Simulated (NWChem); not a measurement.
|  | SMILES | formula | geometry optimised at |
|---|---|---|---|
| A | C/C(F)=C\C | C4H7F | PBE0/def2-SVP |
| B | C1NCC1=C | C4H7N | B3LYP/6-31G* (spherical d) |
| C | CCCC#N | C4H7N | B3LYP/6-31G* (spherical d) |
| D | C[C@@H](S)C=O | C3H6OS | PBE0/def2-SVP |

Q: Rank by dipole moment, lowest first, as NWChem gives it at PBE/def2-TZVP. Flexible species stand in one conformer each, which need not be the lowest.

A: B (1.27 D), A (1.57 D), D (2.69 D), C (4.20 D)
